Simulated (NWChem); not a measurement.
|  | SMILES | formula | geometry optimised at |
|---|---|---|---|
| A | [OH][Sn][F] | SnHOF, singlet | PBE0/def2-SVP |
| B | [OH][MoH3]([OH])[OH] | MoH6O3 | PBE0/def2-SVP |
| C | C[C@H]1CCO1 | C4H8O | B3LYP/6-31G* (spherical d) |
| D | [SiH3][Cd][SiH3] | CdSi2H6 | PBE0/def2-SVP |

Task: Rank by vertical ionisation energy (ΔSCF), lowest first, as NWChem gives it at PBE0/def2-SVP; def2 core potentials past Kr. Flexible species stand in one conformer each, which need not be the lowest.

Result: D (8.52 eV), C (9.31 eV), B (10.06 eV), A (10.37 eV)
